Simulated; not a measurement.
The gradient vanishes at this geometry of [WCl6]+.

```xyz
7

W     -0.0017     0.0235     0.0251
Cl     1.9499     0.4787    -0.9588
Cl     0.7395    -0.0574     2.2240
Cl    -0.9913     0.6781    -2.2092
Cl    -1.9052    -1.1141     0.2820
Cl    -0.8881     2.1694     0.0251
Cl     1.0969    -2.1783     0.6116
```
Charge +1, spin multiplicity 4.

Question: Is this stationary point a minimum or a saddle point for PBE0/def2-SVP with def2 ECPs, unrestricted? Give the evidence from the Hessian.

Answer: Minimum. Vibrational wavenumbers (cm⁻¹): 53, 92, 122, 125, 132, 157, 185, 194, 196, 211, 252, 367, 372, 415, 428. At this level the state lies 166.7 kJ/mol above the end found at multiplicity 2. At this point <S²> = 3.76. Spin–orbit coupling is left out, which matters for heavy atoms.
